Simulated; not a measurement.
Values are calculated unless marked as measured or tabulated.
The radium ion Ra3+, configuration [Hg] 6p5.

Code: a radial shooting solver on a logarithmic mesh with Libxc functionals. Model: Dirac Kohn-Sham, XLYP, spin-unpolarised, spherical densities, finite nucleus; open shells fill j = l - 1/2 first; Fermi nuclear charge, rms radius 5.7211 fm.

Energy parts (eV):
part                       energy
total                  -681357.59
kinetic                 815326.34
electron-nucleus      -1739687.62
Hartree                 255066.39
exchange-correlation    -12062.71

Orbitals (lengths in bohr, moments of r in powers of bohr; <r^-3> diverges for s and p1/2):
\begin{tabular}{lrrrr}
orbital & occ. & eigenvalue (eV) & <r^-3> & <1/r> \\ \hline
1s1/2 & 2 & -103939.3 & - & 113.4 \\
2s1/2 & 2 & -19103.65 & - & 28.42 \\
2p1/2 & 2 & -18409.36 & - & 28.39 \\
2p3/2 & 4 & -15333.31 & 30090 & 21.65 \\
3s1/2 & 2 & -4755.824 & - & 10.38 \\
3p1/2 & 2 & -4437.422 & - & 10.30 \\
3p3/2 & 4 & -3737.269 & 7321 & 8.524 \\
3d3/2 & 4 & -3219.360 & 1296 & 8.426 \\
3d5/2 & 6 & -3074.143 & 1022 & 8.052 \\
4s1/2 & 2 & -1184.360 & - & 4.439 \\
4p1/2 & 2 & -1042.355 & - & 4.331 \\
4p3/2 & 4 & -864.0950 & 1879 & 3.719 \\
4d3/2 & 4 & -634.1014 & 308.3 & 3.533 \\
4d5/2 & 6 & -600.9857 & 237.0 & 3.402 \\
4f5/2 & 6 & -299.9181 & 56.31 & 3.112 \\
4f7/2 & 8 & -291.6845 & 52.98 & 3.063 \\
5s1/2 & 2 & -265.0805 & - & 1.928 \\
5p1/2 & 2 & -212.1584 & - & 1.814 \\
5p3/2 & 4 & -172.9777 & 410.4 & 1.590 \\
5d3/2 & 4 & -95.9535 & 52.89 & 1.354 \\
5d5/2 & 6 & -90.3785 & 40.05 & 1.306 \\
5f5/2 & 0 & -18.3277 & 2.762 & 0.6964 \\
5f7/2 & 0 & -17.9541 & 2.521 & 0.6792 \\
6s1/2 & 2 & -57.7198 & - & 0.7981 \\
6p1/2 & 2 & -43.2390 & - & 0.7028 \\
6p3/2 & 3 & -37.0248 & 64.01 & 0.6197 \\
6d3/2 & 0 & -20.4078 & 5.378 & 0.4420 \\
6d5/2 & 0 & -19.8418 & 4.104 & 0.4291 \\
7s1/2 & 0 & -20.0234 & - & 0.3539 \\
7p1/2 & 0 & -16.0917 & - & 0.3143 \\
\end{tabular}

The highest occupied level is 6p3/2 at -37.025 eV. The density falls to 0.001 e/bohr^3 at r = 3.75 bohr. Summed over all electrons, <r^2> = 51.10 bohr^2, which gives a Langevin (diamagnetic) susceptibility term of -40.5 x 10^-6 cm^3/mol. For comparison, the ionisation energy in NIST's Atomic Spectra Database is 41 eV (theoretical). In exact Kohn-Sham theory the highest level is minus the ionisation energy, but local and semilocal functionals leave it too shallow, through self-interaction and a potential that decays too fast; potentials with the right tail come closer. The electron density at the nucleus is 4.437e+06 e/bohr^3.

Beside tabulated values, note that spin-unpolarised runs miss the spin-polarisation part of the exchange energy of open shells.

The run behind this took 0.15 s of wall time on one thread (processor not recorded).
